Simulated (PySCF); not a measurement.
Steps of a relaxation of [OsO2(CH3)2]2+

[OsO2(CH3)2]2+ (singlet). PySCF 2.14.0, RKS PBE, Os def2-SVP with ECP60, O def2-SVP, C def2-SVP, H def2-SVP; non-relativistic Hamiltonian with scalar-relativistic core potentials where named; density fitting; no spin-orbit coupling. Origin of the start: displaced along the imaginary mode. Columns: position (Å) and force (eV/Å). Energies are counted from the last step; some of the 13 steps are shown. Forces carry noise of the integration grid, about 0.01 to 0.03 eV/Å.

Run from Python with OMP_NUM_THREADS=2. Where DIIS fails, smearing, a level shift and second-order steps follow.
It took 80 s on 2 threads of Arm Neoverse V1, on a shared host, from the converged density of the start.

```xyz
11
step 0  E = 0.057 eV
Os    0.1997    0.0588   -0.0048    -0.04   -0.05   -0.03
O     1.6401   -0.8253    0.0299     0.00    0.03    0.04
O     0.0412    1.7412    0.0263     0.03   -0.01    0.05
C    -2.8848   -0.6662    0.0026    -0.18   -0.06    0.05
H    -3.4413   -1.2625   -0.7949     0.02    0.05    0.04
H    -3.3603   -1.2196    0.8798     0.01    0.05   -0.04
H    -3.1493    0.4091   -0.0169     0.00   -0.01   -0.01
C    -1.5193   -1.0720   -0.0238     0.19    0.00   -0.09
H    -0.7210   -0.5203   -1.3091    -0.03   -0.01    0.17
H    -0.3360   -0.2803    1.5192     0.00    0.00   -0.20
H    -1.2771   -2.1676   -0.0036    -0.01    0.02    0.02
```

```xyz
11
step 4  E = 0.037 eV
Os    0.2055    0.0614   -0.0282     0.08    0.03   -0.01
O     1.6507   -0.8081    0.0679     0.02   -0.02    0.02
O     0.0539    1.7397    0.0826     0.00    0.03    0.02
C    -2.8829   -0.6680   -0.0024    -0.04    0.00   -0.02
H    -3.4558   -1.2784   -0.7740    -0.02    0.02    0.01
H    -3.3329   -1.1857    0.9053     0.02    0.00   -0.02
H    -3.1447    0.4068   -0.0489    -0.01    0.00   -0.02
C    -1.5089   -1.0672   -0.0680     0.07   -0.02    0.01
H    -0.7793   -0.5475   -1.2847    -0.15   -0.09    0.00
H    -0.3514   -0.2971    1.4600     0.03    0.02    0.09
H    -1.2624   -2.1607   -0.0050     0.00    0.03   -0.07
```

```xyz
11
step 8  E = 0.004 eV
Os    0.2162    0.0649   -0.0458     0.00   -0.02   -0.05
O     1.6641   -0.7887    0.1196    -0.03    0.01    0.04
O     0.0744    1.7370    0.1412     0.00   -0.02    0.02
C    -2.8786   -0.6696   -0.0146    -0.14   -0.07    0.00
H    -3.4783   -1.2840   -0.7653     0.00    0.05    0.02
H    -3.3049   -1.1689    0.9126     0.02    0.04   -0.05
H    -3.1382    0.4045   -0.0889    -0.01   -0.01   -0.01
C    -1.5001   -1.0664   -0.1313     0.08   -0.01    0.04
H    -0.9183   -0.6116   -1.2510     0.00    0.00    0.07
H    -0.2981   -0.2675    1.4643     0.08    0.03   -0.04
H    -1.2464   -2.1544   -0.0360    -0.01    0.00   -0.05
```

Where does the relaxation end?

It converges at step 12 in C1:
```xyz
11
step 12  E = 0
Os    0.2196    0.0634   -0.0522
O     1.6639   -0.7890    0.1418
O     0.0807    1.7337    0.1486
C    -2.8857   -0.6755   -0.0179
H    -3.4897   -1.2850   -0.7662
H    -3.3058   -1.1675    0.9130
H    -3.1449    0.3982   -0.0947
C    -1.5019   -1.0671   -0.1379
H    -0.9378   -0.6134   -1.2442
H    -0.2602   -0.2470    1.4676
H    -1.2462   -2.1554   -0.0532
```

How did the contacts change?


```json
{"contact": "Os1–O2 (O)", "start (Å)": "1.690", "end (Å)": "1.688"}
{"contact": "Os1–O3 (O)", "start (Å)": "1.690", "end (Å)": "1.688"}
{"contact": "Os1–C4 (CH3)", "start (Å)": "3.169", "end (Å)": "3.192"}
{"contact": "Os1–H10 (CH3)", "start (Å)": "1.651", "end (Å)": "1.624"}
```


On relaxing from the template, bonds within or between ligands changed, so the formula names the start rather than the bonding at the end. No frequency check is given that shows the relaxed geometry to be a minimum.
